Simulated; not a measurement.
Several starts with the same atoms were relaxed. PH4. Multiplicity 2 throughout.

Each start was first relaxed at a cheaper level, as named. Atoms are numbered as in the pre-relaxed start A:

```xyz
5

P      0.0000     0.0000     0.5657
H      1.3932     0.0000    -0.1414
H      0.0000     1.3932    -0.1414
H     -1.3932     0.0000    -0.1414
H      0.0000    -1.3932    -0.1414
```
Charge 0, spin multiplicity 2.

Calculation: frozen-core full CI/6-31G, unrestricted.

```tsv
	start	first stationary point	final structure	point group	ΔE (kcal/mol)
A	square pyramidal cap; pre-relaxed with frozen-core CCSD(T)/6-31G	first-order saddle (C4v; square pyramidal with the centre at the apex)	separated H3P + H (closest contact H···H 3.8 Å), P.[H]	Cs	0.0
B	square planar; pre-relaxed with frozen-core CCSD(T)/6-31G	first-order saddle (D4h; square planar)	separated H3P + H (closest contact H···H 3.8 Å), P.[H]	Cs	0.0
C	seesaw; pre-relaxed with frozen-core CCSD(T)/6-31G	first-order saddle (C2v; four-coordinate with largest angles of 171° and 98°)	separated H3P + H (closest contact H···H 3.9 Å), P.[H]	Cs	0.0
```

A symmetric start tends to keep its symmetry and may stop on a saddle point; such points were followed down their imaginary modes. ΔE is the electronic energy of the final structure above the lowest one found. Bonds are judged by distance (1.2 times the sum of covalent radii, 1.32 for bridging hydrogen, 1.5 where pieces are held stiffly; atoms across a flat four-ring of two O, N, S or halogen bridges, and doubly bridged s-block atoms, are not joined). These are local relaxations, not a global search.
Full CI is exact only within this basis and frozen core, and gives the lowest state of the symmetry of its starting determinant. Which piece holds the spin is not read from the run. Distances between the pieces and their soft modes are only loosely converged.
